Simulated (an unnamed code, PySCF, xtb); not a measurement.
Energy difference 2 R1 → P1, each structure at its B3LYP-D3(BJ)/def2-TZVP stationary point, reached from a drawn start (curvature not checked).
P1, F2H2 (SMILES F.F) (charge 0, multiplicity 1):
```xyz
4

F     -0.474    -0.034     0.961
H      0.288     0.021     1.488
H     -0.114    -0.008    -0.807
F      0.300     0.022    -1.642
```
R1: HF (SMILES F), charge 0, multiplicity 1.

| level | reaction energy (kcal/mol) | minus CCSD(T)/CBS(aug-cc-pVTZ, aug-cc-pVQZ) |
|---|---|---|
| GFN1-xTB | -4.43 | 0.20 |
| SVWN5/def2-TZVPPD | -7.62 | -2.99 |
| PBE-D4/def2-TZVPPD | -4.95 | -0.32 |
| BLYP-D3(BJ)/def2-TZVPPD | -4.52 | 0.11 |
| revPBE-D3(BJ)/def2-TZVPPD | -3.80 | 0.83 |
| revPBE-D4/def2-TZVPPD | -3.87 | 0.76 |
| r2SCAN-D4/def2-TZVPPD | -5.07 | -0.44 |
| B97M-V/def2-TZVPPD | -4.83 | -0.19 |
| B3LYP-D3(BJ)/def2-TZVPPD | -4.79 | -0.16 |
| BHLYP/def2-TZVPPD | -4.80 | -0.17 |
| BHLYP-D4/def2-TZVPPD | -5.00 | -0.37 |
| wB97X-V/def2-TZVPPD | -4.63 | 0.00 |
| B2PLYP-D3(BJ)/def2-TZVPPD | -4.71 | -0.08 |
| MP2/aug-cc-pVTZ | -4.67 | -0.04 |
| MP2/aug-cc-pVQZ | -4.60 | 0.03 |
| SCS-MP2/aug-cc-pVDZ | -4.34 | 0.29 |
| SCS-MP2/aug-cc-pVQZ | -4.26 | 0.37 |
| CCSD/aug-cc-pVTZ | -4.58 | 0.05 |
| CCSD(T)/aug-cc-pVDZ | -4.78 | -0.15 |
| CCSD(T)/CBS(aug-cc-pVTZ, aug-cc-pVQZ) | -4.63 | 0.00 |

 The comparison column counts from a level with limits of its own.

P less R. No zero-point or thermal terms. One arrangement of each flexible species, with no search for the lowest. No counterpoise correction.

Correlated levels freeze the cores. CBS(a, b) extrapolates the correlation energy as X⁻³ and adds the Hartree–Fock energy of set b.

Programs: unnamed code; PySCF for the D3/D4 terms; xtb for the GFN methods. Each number belongs to the level named beside it.
